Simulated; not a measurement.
Mulliken charges of CH3BOSe, SMILES `B[Se]C=O` from PBE/def2-TZVPP (PBE0-D4/def2-TZVP geometry).

| atom | x (Å) | y (Å) | z (Å) | charge (e) |
| --- | --- | --- | --- | --- |
| B1 | -0.592 | 1.267 | 0.194 | -0.162 |
| Se2 | -0.900 | -0.504 | 0.802 | 0.111 |
| C3 | 0.580 | -1.339 | -0.173 | 0.061 |
| O4 | 0.829 | -2.496 | -0.127 | -0.156 |
| H5 | -1.315 | 2.130 | 0.576 | 0.038 |
| H6 | 0.318 | 1.466 | -0.553 | 0.030 |
| H7 | 1.142 | -0.591 | -0.765 | 0.078 |

Problem. By hand: the dipole of these point charges (1 e Å = 4.8032 D).

Solution. Σ q r = (-0.049, 0.125, 0.012) e Å, of length 0.135 e Å = 0.65 D.

Problem. How does the dipole of the full density compare? (Best estimate.)

Solution. Computed: (-0.005, 0.297, -0.058) e Å, 1.45 D; the point charges give 0.45 times that, at 26° from its direction.

Point charges leave out the atoms' own dipoles, such as those of lone pairs, and Mulliken's split depends on the basis, so the two needn't agree.

Wall times of runs on this molecule (7 atoms): PBE0-D4/def2-TZVPP single point, 4.1 s; PBE0-D4/def2-TZVP relaxation, 52 s; PBE0-D4/def2-TZVP vibrational analysis, 2.1 min. They ran on 2 threads of Arm Neoverse V1. The hosts were shared, so the times are rough. The program was a development build.
